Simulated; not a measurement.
Species: the neptunium ion Np+. Configuration: [Rn] 5f4 6d1 7s1.

Calculated with a radial shooting solver on a logarithmic mesh with Libxc functionals: Dirac Kohn-Sham, AM05, spin-unpolarised, spherical densities, finite nucleus; open shells fill j = l - 1/2 first; Fermi nuclear charge, rms radius 5.7436 fm.

Energy parts (eV):
total: -784944.05
kinetic: 965189.35
electron-nucleus: -2029134.91
Hartree: 291903.99
exchange-correlation: -12902.48

Orbitals (lengths in bohr, moments of r in powers of bohr; <r^-3> diverges for s and p1/2):
| orbital | occ. | eigenvalue (eV) | <r^-3> | small-component weight |
|---|---|---|---|---|
| 1s1/2 | 2 | -118659.3 | - | 1.30e-01 |
| 2s1/2 | 2 | -22261.30 | - | 3.08e-02 |
| 2p1/2 | 2 | -21501.43 | - | 3.10e-02 |
| 2p3/2 | 4 | -17467.58 | 36720 | 2.61e-02 |
| 3s1/2 | 2 | -5644.184 | - | 1.06e-02 |
| 3p1/2 | 2 | -5292.605 | - | 1.06e-02 |
| 3p3/2 | 4 | -4360.685 | 9148 | 9.12e-03 |
| 3d3/2 | 4 | -3795.750 | 1631 | 9.02e-03 |
| 3d5/2 | 6 | -3607.572 | 1247 | 8.66e-03 |
| 4s1/2 | 2 | -1451.384 | - | 3.86e-03 |
| 4p1/2 | 2 | -1291.458 | - | 3.77e-03 |
| 4p3/2 | 4 | -1046.924 | 2427 | 3.20e-03 |
| 4d3/2 | 4 | -790.0461 | 407.1 | 3.00e-03 |
| 4d5/2 | 6 | -745.1839 | 302.7 | 2.86e-03 |
| 4f5/2 | 6 | -407.0975 | 75.23 | 2.52e-03 |
| 4f7/2 | 8 | -395.2937 | 70.30 | 2.47e-03 |
| 5s1/2 | 2 | -329.2960 | - | 1.26e-03 |
| 5p1/2 | 2 | -266.4033 | - | 1.16e-03 |
| 5p3/2 | 4 | -207.4856 | 582.4 | 9.69e-04 |
| 5d3/2 | 4 | -114.9051 | 80.98 | 7.73e-04 |
| 5d5/2 | 6 | -106.1438 | 59.32 | 7.30e-04 |
| 5f5/2 | 4 | -10.4844 | 6.513 | 3.26e-04 |
| 5f7/2 | 0 | -9.5220 | 5.884 | 3.10e-04 |
| 6s1/2 | 2 | -55.4870 | - | 3.06e-04 |
| 6p1/2 | 2 | -37.1819 | - | 2.44e-04 |
| 6p3/2 | 4 | -27.5635 | 90.64 | 1.85e-04 |
| 6d3/2 | 1 | -8.1273 | 5.902 | 7.56e-05 |
| 6d5/2 | 0 | -7.5113 | 4.085 | 6.77e-05 |
| 7s1/2 | 1 | -9.3225 | - | 4.55e-05 |

The highest occupied level is 6d3/2 at -8.127 eV. The configuration is held as typed, so some empty levels lie below it. The density falls to 0.001 e/bohr^3 at r = 4.73 bohr. The electron density at the nucleus is 6.735e+06 e/bohr^3.

Cost: the run behind this took 0.2 s of wall time on one thread (processor not recorded).
